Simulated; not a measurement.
An input meant for trans-Si(OMe2)2Cl4 (C4H12Cl4O2Si) (charge 0, triplet).

```yaml
crystal:
  periodic: [false, false, false]
  atoms:
    - {symbol: Si, position_ang: [0.002857, -0.152274, -0.000104]}
    - {symbol: O, position_ang: [0.409136, -0.199546, 3.714122]}
    - {symbol: C, position_ang: [-0.811265, 1.601186, 5.349086]}
    - {symbol: C, position_ang: [2.452573, -1.509011, 4.945713]}
    - {symbol: H, position_ang: [-2.444513, 2.354780, 4.332324]}
    - {symbol: H, position_ang: [0.520478, 3.127249, 5.821099]}
    - {symbol: H, position_ang: [-1.426104, 0.592035, 7.059712]}
    - {symbol: H, position_ang: [3.969904, -0.161025, 5.399396]}
    - {symbol: H, position_ang: [1.695589, -2.388961, 6.670565]}
    - {symbol: H, position_ang: [3.138092, -2.957603, 3.641579]}
    - {symbol: O, position_ang: [-0.401125, -0.202267, -3.713701]}
    - {symbol: C, position_ang: [0.719372, 1.669594, -5.340300]}
    - {symbol: C, position_ang: [-2.363285, -1.622527, -4.954260]}
    - {symbol: H, position_ang: [2.298456, 2.518593, -4.313474]}
    - {symbol: H, position_ang: [-0.698763, 3.113541, -5.819182]}
    - {symbol: H, position_ang: [1.403687, 0.701105, -7.048142]}
    - {symbol: H, position_ang: [-3.952230, -0.360876, -5.411198]}
    - {symbol: H, position_ang: [-1.552648, -2.455890, -6.677959]}
    - {symbol: H, position_ang: [-2.970936, -3.109418, -3.654748]}
    - {symbol: Cl, position_ang: [4.080769, -0.016240, -0.503281]}
    - {symbol: Cl, position_ang: [-4.075966, -0.251847, 0.503113]}
    - {symbol: Cl, position_ang: [-0.114570, 3.963838, 0.010729]}
    - {symbol: Cl, position_ang: [0.120530, -4.254473, -0.011053]}
basis:
  gaussian: {orbitals: def2-mTZVP}
magnetization: {spin_polarized: true, initial_magnetization: 2}
hamiltonian: {xc: {name: B3LYP}, dispersion: d4}
scf: {omitted_lower_state_checks: [starts]}
output: {forces: true}
```

```sh
$ dft run in.yaml --threads 2 --pin off --events-out ev --progress --plain --max-ram 22528MiB --backend cuda --devices 0, --max-vram 18GiB
```

Output, abridged:

```
Functional definition: B3LYP
2477 factors; integrals over basis functions are off by at most 2.9e-4 eV
mean field evaluation 1: about -66274.0481 eV, gradient 9.6e1 eV
mean field evaluation 2: about -64570.5556 eV, gradient 2.8e2 eV
mean field evaluation 4: about -65086.0587 eV, gradient 2.5e2 eV
mean field evaluation 8: about -66337.6536 eV, gradient 8.4e0 eV
mean field evaluation 16: about -66343.9726 eV, gradient 3.5e0 eV
mean field evaluation 32: about -66344.3168 eV, gradient 1.2e-1 eV
mean field -66344.32019489 eV, -2438.1087973668 hartree, gradient 3.6e-8 eV, S^2 8.511036; 0 other end points of the search recorded, 0 dependent functions left out
reference -66344.32095235 eV, -2438.1088252029 hartree; 68, 66 occupied and 202, 204 virtual orbitals, 2477 factors
Total energy: -66344.82676353 eV, -2438.1274134210 hartree
Atom 0 at     0.002857    -0.152274    -0.000104 Å, force     0.000065    -0.004662    -0.000273 eV/Å
Atom 1 at     0.409136    -0.199546     3.714122 Å, force     0.117062     0.079133     0.315001 eV/Å
Atom 2 at    -0.811265     1.601186     5.349086 Å, force    -0.808490     1.003310     0.950198 eV/Å
Atom 3 at     2.452573    -1.509011     4.945713 Å, force     1.149302    -0.862842     0.708890 eV/Å
Atom 4 at    -2.444513     2.354780     4.332324 Å, force     1.755547    -0.801352     1.122723 eV/Å
Atom 5 at     0.520478     3.127249     5.821099 Å, force    -1.441181    -1.639739    -0.491682 eV/Å
Atom 6 at    -1.426104     0.592035     7.059712 Å, force     0.684250     1.142023    -1.898179 eV/Å
Atom 7 at     3.969904    -0.161025     5.399396 Å, force    -1.628825    -1.460728    -0.473747 eV/Å
Atom 8 at     1.695589    -2.388961     6.670565 Å, force     0.861968     0.980504    -1.916959 eV/Å
Atom 9 at     3.138092    -2.957603     3.641579 Å, force    -0.725095     1.554787     1.430220 eV/Å
Atom 10 at    -0.401125    -0.202267    -3.713701 Å, force    -0.120155     0.072595    -0.315130 eV/Å
Atom 11 at     0.719372     1.669594    -5.340300 Å, force     0.752231     1.052093    -0.944438 eV/Å
Atom 12 at    -2.363285    -1.622527    -4.954260 Å, force    -1.097806    -0.924413    -0.713889 eV/Å
Atom 13 at     2.298456     2.518593    -4.313474 Å, force    -1.697675    -0.903753    -1.133452 eV/Å
Atom 14 at    -0.698763     3.113541    -5.819182 Å, force     1.534258    -1.551182     0.499312 eV/Å
Atom 15 at     1.403687     0.701105    -7.048142 Å, force    -0.762390     1.096058     1.894198 eV/Å
Atom 16 at    -3.952230    -0.360876    -5.411198 Å, force     1.706867    -1.368112     0.477380 eV/Å
Atom 17 at    -1.552648    -2.455890    -6.677959 Å, force    -0.921188     0.927302     1.914891 eV/Å
Atom 18 at    -2.970936    -3.109418    -3.654748 Å, force     0.641542     1.595263    -1.425095 eV/Å
Atom 19 at     4.080769    -0.016240    -0.503281 Å, force    -0.399839    -0.012264     0.048052 eV/Å
Atom 20 at    -4.075966    -0.251847     0.503113 Å, force     0.400016     0.010813    -0.048067 eV/Å
Atom 21 at    -0.114570     3.963838     0.010729 Å, force     0.011302    -0.395276    -0.001056 eV/Å
Atom 22 at     0.120530    -4.254473    -0.011053 Å, force    -0.011768     0.410440     0.001104 eV/Å
Dipole moment:    -0.001411     0.068337    -0.000182 e Å
Checks for a lower state left out: starts
```

**Question.** Something in this input is off. What?

**Answer.** The coordinates are in bohr but typed as ångström. The calculation finished and met its thresholds. The result belongs to that input, not to the species as meant. The charge 0 triplet is spin-contaminated (final ⟨S²⟩ up to 8.51, 2.00 for a pure state).

Run time: the run behind this (23 atoms in its input) took 20 s of wall time on one NVIDIA H100 GPU, with 2 threads of AMD EPYC 7R13. The host and GPU were shared, and the program was a development build.
